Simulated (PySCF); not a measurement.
Spectrum to structure. The calculation used TDDFT wB97X-D/def2-SVPD, vertical, gas phase, core orbitals frozen in the response (PySCF 2.14.0, density-fitted response routines). Geometries: PBE0-D3(BJ)/def2-SVP, one conformer each. Relativistic effects are left out although some hold elements past zinc.

```tsv
state	ν̃ (cm⁻¹)	f	main configurations (H = HOMO, L = LUMO)
S1	16670	0.0000	H→L (99%)
S2	41960	0.284	H-1→L (95%)
S3	46060	0.0015	H-2→L (56%), H-3→L (18%), H-5→L (15%)
S4	47780	0.0056	H→L+1 (66%), H→L+2 (12%), H→L+5 (8%)
S5	48990	0.113	H→L+2 (72%), H→L+5 (9%)
S6	52510	0.0021	H-3→L (63%), H-2→L (21%)
S7	54720	0.021	H→L+3 (74%)
S8	55500	0.0063	H→L+4 (77%), H→L+7 (8%), H→L+5 (8%)
S9	57550	0.0008	H-4→L (70%), H-2→L (9%)
S10	58530	0.012	H-5→L (57%), H-4→L (19%), H-2→L (9%)
```

Orbital energies (eV): HOMO-3 -11.45, HOMO-2 -11.30, HOMO-1 -9.70, HOMO -7.99, LUMO -0.67, LUMO+1 2.01, LUMO+2 2.26.

**Question.** Which candidate is it? All have the formula C5H10Se.
A. `C(C=C)[C@H]([SeH])C`
B. `C=CC[Se]CC`
C. `CC(C)CC=[Se]`

**Answer.** C. Its S1, at 2.07 eV, is the lowest among the candidates; the nearest of the others has S1 at 4.56 eV. S1 is HOMO→LUMO (99%). Löwdin shares by element: HOMO selenium 78%, carbon 14% or more; LUMO carbon 45% or more, selenium 44%. At the same level the other candidates give, for their lowest levels:
- `C=CC[C@@H](C)[SeH]`: 4.87 eV (f 0.001); 5.69 eV (f 0.036); 6.70 eV (f 0.038); 6.90 eV (f 0.012); 7.13 eV (f 0.057); T1 4.45 eV; HOMO -8.33, LUMO 1.61 eV
- `C=CC[Se]CC`: 4.56 eV (f 0.005); 5.58 eV (f 0.030); 6.13 eV (f 0.039); 6.36 eV (f 0.030); 6.63 eV (f 0.339); T1 4.07 eV; HOMO -7.89, LUMO 1.31 eV

Shape of the structure used: `[CH3:1][CH:2]([CH3:3])[CH2:4][CH:5]=[Se:6]`: C1–C2–C4–C5 -62°, C2–C4–C5–Se6 -116°.
Triplets come from the Tamm–Dancoff approximation.

Timing: 3 timed runs behind this (TDDFT wB97X-D/def2-SVPD; inputs of 16 atoms) took 92 s to 2.4 min of wall time each, on one thread (processor not recorded).
